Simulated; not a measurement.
# Ligand exchange: GeH3Cl + C3H7I → GeH3I + C3H7Cl

Species: GeH3Cl (chlorogermane) `[Cl][GeH3]`, singlet; C3H7I (1-iodopropane) `CCCI`, singlet; GeH3I `[GeH3][I]`, singlet; C3H7Cl (1-chloropropane) `CCCCl`, singlet. The partners trade Cl for I: Ge–Cl and C–I bonds give way to Ge–I and C–Cl.

Shapes, held fixed at every level: PBE0-D4/def2-TZVP. Flexible molecules stand in one conformer, not always the lowest. Programs: an electronic-structure code. Electronic energies: no zero-point or thermal term.

Question: Estimate ΔE of this reaction.

Answer: The highest level, CCSD(T)/def2-TZVPP, gives ΔE = +9.3 kJ/mol; the levels span -0.8 to +10.5. They disagree on the sign: 6 of 7 are positive. The column of differences is taken from that level and isn't an error. No measured value is set beside it here. For atoms past krypton def2 sets carry core potentials with scalar relativity. Relativity is left out for Ge unless named. Correlated rows may include outer-core shells of Ge, I, which these sets cover unevenly. Core time is wall time times threads, on shared x86 and Arm servers, and rough.

| level | kind | ΔE (kJ/mol) | less CCSD(T)/def2-TZVPP | core time (sum over the molecules) |
| --- | --- | --- | --- | --- |
| HF/def2-TZVPP | Hartree–Fock | -0.8 | -10.1 | – |
| r2SCAN-D4/def2-TZVPP | meta-GGA | +3.0 | -6.3 | 28 s |
| PBE0-D4/def2-TZVPP | global hybrid | +0.3 | -9.0 | 18 s |
| wB97X-V/def2-TZVPP | range-separated hybrid | +2.2 | -7.1 | 44 s |
| B2PLYP/def2-TZVPP | double hybrid | +5.1 | -4.2 | 40 s |
| MP2/def2-TZVPP | perturbation theory | +10.5 | +1.2 | – |
| CCSD(T)/def2-TZVPP | coupled cluster or CI | +9.3 | 0.0 | 9.6 min |

Run times: 24 timed runs behind this (inputs of 5 to 11 atoms) needed 0.85 s to 7.6 min of wall time each (median 5 s), on 1 to 4 threads of various Arm Neoverse and Intel Xeon processors (where recorded). Among them: PBE0-D4/def2-TZVPP single point (4 runs), 0.85 to 4.2 s each on 2 to 4 threads; CCSD(T)/def2-TZVPP single point (4 runs), 4.3 s to 7.6 min each on 2 to 4 threads. The times give a sense of scale, and aren't a controlled comparison. Some hosts were shared with other jobs. The program was a development build.
